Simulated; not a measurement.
Stretching the Si1–F2 bond in F2Si (SMILES F[Si]F) (multiplicity 1 held, fragments rigid). Energies count from the point at 1.609 Å.
Geometry at that point (charge 0, multiplicity 1):
```xyz
3

Si     0.0130     0.0021     0.5770
F      1.0115    -0.7030    -0.4692
F     -1.0318     0.6997    -0.4283
```

R- and RO- levels are restricted; in cc, def2 and unpolarised 6-31G sets they are followed outwards from rest. Unrestricted levels (U-) break spin symmetry where that is lower. Levels need not reach the same state.

Cores are frozen in the correlated methods.

Codes used: unnamed code (Gaussian basis) for Hartree–Fock, density functionals and correlated methods. Values without a source in brackets are computed.

Problem. One of these levels gives 145.29 kcal/mol for the energy at R = 5.149 Å. Name it.
A. U-MP2/cc-pV(D+d)Z
B. R-MP2/cc-pV(D+d)Z
C. R-CCSD(T)/cc-pV(D+d)Z

Solution. A, U-MP2/cc-pV(D+d)Z. The others give 180.32 (R-MP2/cc-pV(D+d)Z), -282.04 (R-CCSD(T)/cc-pV(D+d)Z). The negative value is a failure of the method, not the bond's true energy: on a closed-shell reference the triples correction blows up as the bond breaks, so the R-CCSD(T) curve turns over and falls far below its starting point.

Doubts at one or more of the structures used: a restricted determinant that unrestricted orbitals would lower (R-MP2/cc-pV(D+d)Z, R-CCSD(T)/cc-pV(D+d)Z); a spin-contaminated determinant (U-MP2/cc-pV(D+d)Z); other coupled-cluster roots lie near (R-CCSD(T)/cc-pV(D+d)Z); T1 above 0.05 (R-CCSD(T)/cc-pV(D+d)Z).

The program is a quantum-chemistry and plane-wave code.
